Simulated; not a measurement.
Input:

Input:
```yaml
crystal:
  periodic: [false, false, false]
  atoms:
    - {symbol: Os, position_ang: [-0.00000000, -0.00000000, -0.12166920]}
    - {symbol: C, position_ang: [0.00000000, 0.00000000, 1.54114318]}
basis:
  gaussian:
    orbitals: def2-TZVP
hamiltonian:
  xc: {name: PBE}
magnetization: {spin_polarized: true, initial_magnetization: 2}
relax: {f_tol: 0.003, max_steps: 100}
```

### Question
What final total energy does it print?

### Answer
-128.65909 Eh (PBE/def2-TZVP). The basis has 71 functions.

The spin state was set by rule; other spins were not relaxed.
